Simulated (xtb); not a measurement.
AgCl, triplet, geometry from GFN2-xTB (such geometries of metal compounds can be far from the true shape) (an excited state: the ground state of AgCl is a closed-shell singlet).

Input for xtb:
```
$ xtb mol.xyz --gfn 2 --uhf 2 --alpb water --json

# file mol.xyz
2

Ag    -0.00000000    -0.00000000    -0.65923567
Cl     0.00000000     0.00000000     1.82259273
```

Task: What does this run give for the dipole moment, partial charges in atom order, total energy?

Result: 
```json
{
 "dipole_moment": "0.86 D",
 "partial_charges_in_atom_order": "Ag1 0.27, Cl2 -0.27",
 "total_energy": "-8.3482 Eh"
}
```
